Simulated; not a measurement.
Reactions of `[SiH3]O[SiH2]S`.

Gas-phase electronic energies from the program, PBE0-D4/def2-TZVP geometries. CCSD(T)/CBS is the MP2 limit (def2-TZVPP, def2-QZVPP) plus CCSD(T) − MP2 in def2-TZVPP, frozen cores. This one scheme is used for every species. DFT in def2-TZVPP. Elements past krypton have def2 core potentials. For As, Hf, Te outer-core shells are correlated without core-valence functions, which leaves a few kJ/mol of doubt a bond. Scalar relativity is left out up to krypton. Each species was taken in one conformer, which may not be the lowest.

```csv
reaction,r2SCAN-D4 (eV),CCSD(T)/CBS(def2) (eV)
`[SiH3]O[SiH2]S` + `BOC[SiH3]` → `BOC([SiH3])[SiH3]` + `O[SiH2]S`,1.14,1.16
`[SiH3]O[SiH2]S` + `BNC` → `BN(C)[SiH2]S` + `O[SiH3]`,0.86,0.83
`[SiH3]O[SiH2]S` + `C[SiH3]` → `C[SiH2][SiH2]S` + `O[SiH3]`,1.16,1.22
`[SiH3]O[SiH2]S` + CH₃OH → `CO[SiH3]` + `O[SiH2]S`,0.14,0.17
`[SiH3]O[SiH2]S` + `OB(O)[TeH]` → `OB(O)[Te][SiH3]` + `O[SiH2]S`,0.35,0.36
`[SiH3]O[SiH2]S` + `C[O][Hf]([NH2])([OH])[OH]` → `C[O][Hf]([NH2])([OH])[O][SiH3]` + `O[SiH2]S`,-0.17,-0.16
`[SiH3]O[SiH2]S` + `C#CS` → `C#CS[SiH3]` + `O[SiH2]S`,0.40,0.45
`[SiH3]O[SiH2]S` + `C[AsH]C` → `C[As](C)[SiH3]` + `O[SiH2]S`,0.73,0.78
`[SiH3]O[SiH2]S` + NH₃ → `N[SiH2]O[SiH3]` + H₂S,0.06,0.04
```

Largest T1 diagnostic: 0.015, for `C[O][Hf]([NH2])([OH])[OH]`.

Wall times of runs on species here: PBE0-D4/def2-TZVP vibrational analysis (21 runs), 2.9 s to 3.8 min each. They ran on 2 to 4 threads of various AMD EPYC, Arm Neoverse and Intel Xeon processors (where recorded), plus one NVIDIA H100 GPU for 2 of the runs. Some shared hosts and GPUs; development build.
